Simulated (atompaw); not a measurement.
Scattering properties, PAW (atompaw) potential for europium (Eu)

```
Element                 : europium (Eu)
Generator               : atompaw 4.2.0.5
Type                    : PAW
Functional              : LDA (PW92)
Relativity              : scalar-relativistic
Frozen core             : [Kr] 4d10 5s2
Valence charge          : 15
Reference configuration : 4f7 5p6 5d0 6s2 6p0
Partial waves           : 6s (bound): rc 3.00 bohr; 6s channel at 0.6 Ry: rc 3.00 bohr; 5p (bound): rc 2.55 bohr; 6p (bound, empty): rc 2.45 bohr; 5d (bound, empty): rc 3.00 bohr; 5d channel at 0.5 Ry: rc 3.00 bohr; 4f (bound): rc 1.35 bohr; 4f channel at 0.4 Ry: rc 1.35 bohr
Local potential         : vpsmatchnc scheme with l = 4 at 0 Ry, radius 2.45 bohr
Core correction         : smooth core density matched at 2.65 bohr
Augmentation charge     : gaussian compensation charge, radius 2.35 bohr; PAW radius 3.00 bohr; waves and projectors: custom polynom2 7 10 vanderbiltortho
```

The phase is arctan(r·u′/u) with u = r·R(r), unwrapped; energies in Ry, scanned from -4 to 5 Ry. A pole is an energy at which the radial function vanishes at the test radius. The pseudo phase is shifted by a multiple of π to meet the all-electron one at the reference energy, and phase errors are pseudo minus all-electron; the curves can meet again beyond the range given. Levels narrower than the energy grid can be missing from the lists of poles.

Task: For each channel, where are the poles, and over which energies does the pseudopotential scatter like the atom?

Result:

```
channel  radius (bohr)  reference energy (Ry)  poles, all-electron      poles, pseudo  unbroken range about the reference energy with phases within 0.05 rad  phase error 1 Ry above the reference energy (rad)
      s           3.01                  -0.28          -3.25, 2.33         1.88, 2.86                                                            -3.0 to 1.9                                             -0.000
      p           3.01                  -0.09          -1.61, 3.58  -1.61, 0.10, 4.23                                                              below 0.1                                             -3.034
      d           3.01                  -0.13                 0.65         0.65, 4.91                                                              below 2.4                                             -0.000
      f           3.01                  -0.21          -0.17, 3.30        -0.17, 3.30                                                        the whole range                                             +0.000
```

Note: ghost state, extra bound levels that the all-electron valence spectrum of the same l lacks: s at -122.6 eV. A true bound ghost makes a file unfit for plane-wave use.

Phases in the s channel:

| E (Ry) | all-electron | pseudo |
| --- | --- | --- |
| -4.00 | 1.365 | -1.744 |
| -3.76 | 1.344 | -1.751 |
| -3.52 | 1.284 | -1.759 |
| -3.28 | -1.455 | -1.767 |
| -3.04 | -1.723 | -1.777 |
| -2.80 | -1.760 | -1.788 |
| -2.56 | -1.783 | -1.800 |
| -2.32 | -1.804 | -1.816 |
| -2.08 | -1.825 | -1.834 |
| -1.84 | -1.850 | -1.856 |
| -1.60 | -1.880 | -1.884 |
| -1.36 | -1.918 | -1.921 |
| -1.12 | -1.968 | -1.970 |
| -0.88 | -2.041 | -2.042 |
| -0.64 | -2.154 | -2.154 |
| -0.40 | -2.346 | -2.346 |
| -0.16 | -2.707 | -2.707 |
| 0.08 | -3.312 | -3.313 |
| 0.32 | -3.884 | -3.884 |
| 0.56 | -4.208 | -4.208 |
| 0.80 | -4.384 | -4.384 |
| 1.04 | -4.489 | -4.490 |
| 1.28 | -4.558 | -4.562 |
| 1.52 | -4.608 | -4.617 |
| 1.76 | -4.646 | -4.671 |
| 2.00 | -4.677 | -4.814 |
| 2.24 | -4.704 | -7.735 |
| 2.48 | -4.727 | -7.809 |
| 2.72 | -4.748 | -7.840 |
| 2.96 | -4.769 | -7.862 |
| 3.20 | -4.789 | -7.881 |
| 3.44 | -4.810 | -7.898 |
| 3.68 | -4.833 | -7.914 |
| 3.92 | -4.859 | -7.930 |
| 4.16 | -4.889 | -7.947 |
| 4.40 | -4.927 | -7.964 |
| 4.64 | -4.976 | -7.984 |
| 4.88 | -5.047 | -8.006 |

Run time: the atompaw run behind this took 2 min of wall time on one thread (processor not recorded).
